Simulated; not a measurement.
`FB(Cl)CCl` + `C[SeH]` → `C[Se]B(F)Cl` + `CCl` at 298.15 K and 1 bar (ligand exchange at a B–C bond).

Isolated molecules relaxed with PBE0-D4/def2-TZVP; ΔE leaves out vibrations. CCSD(T)/CBS is the MP2 limit (def2-TZVPP, def2-QZVPP) plus CCSD(T) − MP2 in def2-TZVPP, frozen cores. This one scheme is used for every species. For Se outer-core shells are correlated without core-valence functions, which leaves a few kJ/mol of doubt a bond. Scalar relativity is left out up to krypton. Each species was taken in one conformer, which may not be the lowest.

```json
{"species": "`FB(Cl)CCl`", "CCSD(T)/CBS energy (Eh)": "-1083.50421", "H − E (kJ/mol)": "114.3", "S (J/(mol·K))": "334.4"}
{"species": "`C[SeH]`", "CCSD(T)/CBS energy (Eh)": "-2441.15625", "H − E (kJ/mol)": "129.5", "S (J/(mol·K))": "267.5"}
{"species": "`C[Se]B(F)Cl`", "CCSD(T)/CBS energy (Eh)": "-3025.05449", "H − E (kJ/mol)": "141.5", "S (J/(mol·K))": "352.1"}
{"species": "`CCl`", "CCSD(T)/CBS energy (Eh)": "-499.63220", "H − E (kJ/mol)": "109.7", "S (J/(mol·K))": "234.1"}
```

H − E and S are ideal-gas, rigid-rotor, harmonic terms from PBE0-D4/def2-TZVP, for one conformer and one mirror image of each species. 1 Eh = 2625.50 kJ/mol, R = 8.31446 J/(mol·K).

Q: By hand: ΔE, ΔH, ΔS and ΔG.

A: ΔE = (-3025.05449) + (-499.63220) − (-1083.50421) − (-2441.15625) = -0.02623 Eh = -68.9 kJ/mol. Δ(H − E) = 141.5 + 109.7 − 114.3 − 129.5 = 7.4, so ΔH = -61.5 kJ/mol. ΔS = 352.1 + 234.1 − 334.4 − 267.5 = -15.7 J/(mol·K). ΔG = -61.5 − 298.15 × (-15.7)/1000 = -56.8 kJ/mol.

Q: By hand: the equilibrium constant, and the temperature at which ΔG would vanish if ΔH and ΔS stayed fixed.

A: log₁₀ K = −ΔG/(RT ln 10) = 10.0. ΔG = 0 at ΔH/ΔS = 3917 K, far beyond where these terms or the molecules hold.

ΔH outweighs TΔS. A doubt of 5 kJ/mol in ΔE shifts log₁₀ K by 0.9 here. Other conformers and mirror images would add mixing entropy, several J/(mol·K) or more a flexible species. Modes under 60 cm⁻¹, often nearly free rotors, make the harmonic entropy too high. These are equilibria of isolated gas molecules and say nothing of rates. Largest T1 diagnostic: 0.011 (customary marks: 0.02 for closed shells, 0.045 for open ones).

Wall-clock times of runs on species here (5 to 8 atoms): PBE0-D4/def2-TZVPP single point (4 runs), 1.3 to 8.1 s each on 2 to 4 threads; MP2/def2-QZVPP single point (3 runs), 9.5 to 22 s each on 2 to 4 threads; PBE0-D4/def2-TZVP relaxation (4 runs), 6.5 to 40 s each on 2 to 4 threads; CCSD(T)/def2-QZVPP single point, 28 s on 2 threads; CCSD(T)/def2-TZVPP single point (4 runs), 3 s to 2.1 min each on 2 to 4 threads; PBE0-D4/def2-TZVP vibrational analysis (4 runs), 16 s to 2.5 min each on 2 to 4 threads. They ran on Arm Neoverse V1 or Intel Xeon Platinum 8581C (where recorded). Some hosts were shared with other jobs. The program was a development build.
